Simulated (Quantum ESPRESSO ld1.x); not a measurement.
Q: Isoelectronic series with 14 electrons, each ion in its NIST ground configuration. Method: Dirac Kohn-Sham, LDA (Slater exchange, Perdew-Zunger correlation), spin-unpolarised, spherical densities, point nucleus; open shells fill j = l - 1/2 first; computed with ld1.x of Quantum ESPRESSO 7.5. Total energies (hartree) and orbital eigenvalues (eV) (* marks an orbital that is empty in some or all of the ions):

| ion | configuration | E (hartree) | 3d3/2* | 3p3/2* | 3p1/2 | 3s1/2 | 2p3/2 |
|---|---|---|---|---|---|---|---|
| Sn36+ | [Ne] 3s2 3p2 | -5093.94 | -2213.73 | -2346.91 | -2405.86 | -2498.16 | -5888.00 |
| Te38+ | [Ne] 3s2 3p2 | -5549.15 | -2454.78 | -2594.90 | -2665.68 | -2763.35 | -6472.09 |
| Xe40+ | [Ne] 3s2 3p2 | -6025.94 | -2708.42 | -2855.52 | -2939.89 | -3043.06 | -7084.14 |
| Ba42+ | [Ne] 3s2 3p2 | -6524.68 | -2974.69 | -3128.82 | -3228.75 | -3337.52 | -7724.23 |
| Ce44+ | [Ne] 3s2 3p2 | -7045.79 | -3253.67 | -3414.86 | -3532.53 | -3647.03 | -8392.44 |
| Nd46+ | [Ne] 3s2 3p2 | -7589.68 | -3545.40 | -3713.69 | -3851.49 | -3971.86 | -9088.86 |
| Sm48+ | [Ne] 3s2 3p2 | -8156.84 | -3849.94 | -4025.39 | -4185.97 | -4312.34 | -9813.59 |
| Gd50+ | [Ne] 3s2 3p2 | -8747.75 | -4167.36 | -4350.02 | -4536.27 | -4668.80 | -10566.7 |
| Dy52+ | [Ne] 3s2 3p2 | -9362.96 | -4497.72 | -4687.65 | -4902.76 | -5041.61 | -11348.4 |
| Er54+ | [Ne] 3s2 3p2 | -10003.04 | -4841.09 | -5038.34 | -5285.82 | -5431.17 | -12158.6 |
| Yb56+ | [Ne] 3s2 3p2 | -10668.63 | -5197.55 | -5402.18 | -5685.86 | -5837.90 | -12997.6 |
| Hf58+ | [Ne] 3s2 3p2 | -11360.39 | -5567.17 | -5779.24 | -6103.32 | -6262.26 | -13865.4 |
| W60+ | [Ne] 3s2 3p2 | -12079.06 | -5950.03 | -6169.60 | -6538.70 | -6704.74 | -14762.2 |
| Os62+ | [Ne] 3s2 3p2 | -12825.42 | -6346.21 | -6573.34 | -6992.49 | -7165.89 | -15688.1 |
| Pt64+ | [Ne] 3s2 3p2 | -13600.34 | -6755.79 | -6990.56 | -7465.27 | -7646.27 | -16643.1 |
| Hg66+ | [Ne] 3s2 3p2 | -14404.74 | -7178.87 | -7421.34 | -7957.65 | -8146.53 | -17627.5 |
| Po70+ | [Ne] 3s2 3p2 | -16106.16 | -8065.88 | -8323.95 | -9003.90 | -9209.46 | -19684.8 |
| Rn72+ | [Ne] 3s2 3p2 | -17005.51 | -8529.99 | -8795.98 | -9559.29 | -9773.70 | -20758.0 |
| Ra74+ | [Ne] 3s2 3p2 | -17939.02 | -9007.99 | -9281.96 | -10137.3 | -10361.0 | -21861.1 |
| Th76+ | [Ne] 3s2 3p2 | -18908.16 | -9499.95 | -9781.99 | -10738.9 | -10972.2 | -22994.1 |
| U78+ | [Ne] 3s2 3p2 | -19914.57 | -10006.0 | -10296.2 | -11365.2 | -11608.6 | -24157.4 |
| Pu80+ | [Ne] 3s2 3p2 | -20960.06 | -10526.2 | -10824.6 | -12017.2 | -12271.2 | -25350.9 |

Estimate the row of Pb68+ ([Ne] 3s2 3p2).

A: E (hartree) -15239.65; 3d3/2* -7615.54; 3p3/2* -7865.77; 3p1/2 -8470.28; 3s1/2 -8667.34; 2p3/2 -18641.4.

Time and hardware: 23 timed runs behind this took 0.58 to 0.67 s of wall time each (median 0.62 s), on one thread (processor not recorded).
